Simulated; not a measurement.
The numbers below are computed, except where a source is named.
Species: Md37+. Configuration: [Kr] 4d10 4f14 5s2 5p2. Code: a radial shooting solver on a logarithmic mesh with Libxc functionals. Model: Dirac Kohn-Sham, PBE, spin-unpolarised, spherical densities, finite nucleus; open shells fill j = l - 1/2 first; Fermi nuclear charge, rms radius 5.89 fm (estimated from 0.836 A^(1/3) + 0.57 fm).

Unscreened Slater integrals over Kohn-Sham orbitals (eV). Large and small components are both included. Empty in this configuration: 5p3/2.

| integral | value |
|---|---|
| F0(5p1/2,5p1/2) | 46.613 |
| F0(5p1/2,5s1/2) | 46.906 |
| G1(5p1/2,5s1/2) | 32.196 |
| F0(5p1/2,4f7/2) | 55.878 |
| G4(5p1/2,4f7/2) | 6.1179 |
| F0(5p1/2,4f5/2) | 56.073 |
| G2(5p1/2,4f5/2) | 6.4959 |
| F0(5p1/2,5p3/2) | 44.166 |
| G2(5p1/2,5p3/2) | 21.616 |
| F0(5s1/2,5s1/2) | 47.216 |
| F0(5s1/2,4f7/2) | 56.383 |
| G3(5s1/2,4f7/2) | 6.5814 |
| F0(5s1/2,4f5/2) | 56.577 |
| G3(5s1/2,4f5/2) | 6.4187 |
| F0(5s1/2,5p3/2) | 44.407 |
| G1(5s1/2,5p3/2) | 27.843 |
| F0(4f7/2,4f7/2) | 84.501 |
| F2(4f7/2,4f7/2) | 44.522 |
| F4(4f7/2,4f7/2) | 28.988 |
| F6(4f7/2,4f7/2) | 21.187 |
| F0(4f7/2,4f5/2) | 85.187 |
| F2(4f7/2,4f5/2) | 44.784 |
| F4(4f7/2,4f5/2) | 29.136 |
| G2(4f7/2,4f5/2) | 44.216 |
| G4(4f7/2,4f5/2) | 28.783 |
| G6(4f7/2,4f5/2) | 21.035 |
| F0(4f7/2,5p3/2) | 51.647 |
| F2(4f7/2,5p3/2) | 17.055 |
| G2(4f7/2,5p3/2) | 4.9093 |
| G4(4f7/2,5p3/2) | 4.7231 |
| F0(4f5/2,4f5/2) | 85.895 |
| F2(4f5/2,4f5/2) | 45.076 |
| F4(4f5/2,4f5/2) | 29.307 |
| F0(4f5/2,5p3/2) | 51.811 |
| F2(4f5/2,5p3/2) | 16.860 |
| G2(4f5/2,5p3/2) | 4.8116 |
| G4(4f5/2,5p3/2) | 4.6294 |
| F0(5p3/2,5p3/2) | 42.226 |
| F2(5p3/2,5p3/2) | 22.554 |

Time and hardware: the calculation behind this took 0.13 s of wall time on one thread (processor not recorded).
